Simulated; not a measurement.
Species: Ta+. Configuration: [Xe] 4f14 5d3 6s1 (the NIST ground configuration).

Calculated with a radial shooting solver on a logarithmic mesh with Libxc functionals: Dirac Kohn-Sham, BLYP, spin-unpolarised, spherical densities, point nucleus; open shells are shared between the two j in proportion to 2j + 1; speed of light set to 685.18 atomic units (5 times the physical value, a model run).

Energy parts (hartree):
total: -14832.5205
kinetic: 14886.4699
electron-nucleus: -35355.0394
Hartree: 5937.0944
exchange-correlation: -301.0454

Orbitals (lengths in bohr, moments of r in powers of bohr):
| orbital | occ. | eigenvalue (hartree) | <1/r> | <r^2> |
|---|---|---|---|---|
| 1s1/2 | 2 | -2284.285 | 72.87 | 0.0005718 |
| 2s1/2 | 2 | -375.0767 | 17.10 | 0.008955 |
| 2p1/2 | 2 | -359.2863 | 17.13 | 0.006617 |
| 2p3/2 | 4 | -357.7310 | 17.03 | 0.006664 |
| 3s1/2 | 2 | -85.38957 | 6.553 | 0.05639 |
| 3p1/2 | 2 | -78.10400 | 6.502 | 0.05219 |
| 3p3/2 | 4 | -77.77359 | 6.477 | 0.05244 |
| 3d3/2 | 4 | -64.23243 | 6.397 | 0.04087 |
| 3d5/2 | 6 | -64.14600 | 6.389 | 0.04094 |
| 4s1/2 | 2 | -17.09368 | 2.817 | 0.2789 |
| 4p1/2 | 2 | -14.07118 | 2.723 | 0.2899 |
| 4p3/2 | 4 | -13.99657 | 2.714 | 0.2913 |
| 4d3/2 | 4 | -8.51933 | 2.513 | 0.3194 |
| 4d5/2 | 6 | -8.50269 | 2.510 | 0.3200 |
| 5s1/2 | 2 | -2.47965 | 1.095 | 1.620 |
| 5p1/2 | 2 | -1.62665 | 0.9750 | 2.029 |
| 5p3/2 | 4 | -1.61642 | 0.9717 | 2.041 |
| 4f5/2 | 6 | -1.42491 | 2.051 | 0.4821 |
| 4f7/2 | 8 | -1.42178 | 2.050 | 0.4828 |
| 5d3/2 | 1.2 | -0.41432 | 0.6392 | 4.995 |
| 5d5/2 | 1.8 | -0.41333 | 0.6382 | 5.010 |
| 6s1/2 | 1 | -0.38004 | 0.3751 | 12.59 |

The highest occupied level is 6s1/2 at -10.342 eV. The density falls to 0.001 e/bohr^3 at r = 4.46 bohr.

Cost: the run behind this took 0.2 s of wall time on one thread (processor not recorded).
